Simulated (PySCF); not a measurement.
C₂H₅FO₂Si, SMILES C1([SiH3])(OCO1)F. Atoms are numbered in the order given.

```xyz
11

F     -1.6481     0.0252     0.0000
C     -0.2902     0.0752     0.0000
Si     0.4230    -1.7155     0.0000
O      0.1791     0.9123    -1.0179
C      0.6670     1.7625     0.0000
O      0.1791     0.9123     1.0179
H      1.9091    -1.6014     0.0000
H     -0.0487    -2.4184    -1.2257
H     -0.0487    -2.4184     1.2257
H      1.7688     1.8400     0.0000
H      0.2032     2.7661     0.0000
```
Charge 0, spin multiplicity 1.

Coordinates come from a PBE0-D3(BJ)/def2-SVP optimisation. This is a generated structure with no PubChem entry under its InChIKey; it may be hypothetical.

Two levels are set side by side: PBE/pcSseg-1 (PySCF) and B3LYP/pcSseg-1 (PySCF). GIAO shifts against CFCl3 (¹⁹F), H2O (¹⁷O), TMS (²⁹Si), TMS (¹H), TMS (¹³C) at the same level; non-relativistic, no solvent, atoms listed together averaged. Differences are taken from unrounded values.

```tsv
quantity	B3LYP
δ(¹⁹F) of F1 (ppm)	-50.4
δ(¹³C) of C2 (ppm)	144.8
δ(²⁹Si) of Si3 (ppm)	-74.3
δ(¹⁷O) of O4, O6 (ppm)	130.3
δ(¹³C) of C5 (ppm)	108.2
δ(¹H) of H7, H8, H9 (ppm)	4.16
δ(¹H) of H10, H11 (ppm)	6.49
```

What does PBE give, and how far is it from B3LYP? (Estimate from the structure and the level; the computed values follow.)


| quantity | PBE | PBE minus B3LYP |
|---|---|---|
| δ(¹⁹F) of F1 (ppm) | -51.6 | -1.2 |
| δ(¹³C) of C2 (ppm) | 146.9 | 2.1 |
| δ(²⁹Si) of Si3 (ppm) | -79.5 | -5.2 |
| δ(¹⁷O) of O4, O6 (ppm) | 138.5 | 8.2 |
| δ(¹³C) of C5 (ppm) | 109.9 | 1.6 |
| δ(¹H) of H7, H8, H9 (ppm) | 4.27 | 0.12 |
| δ(¹H) of H10, H11 (ppm) | 6.64 | 0.15 |

Rough cost on one machine, each run with all the roots and properties that it gave: B3LYP against PBE within a factor of 2.
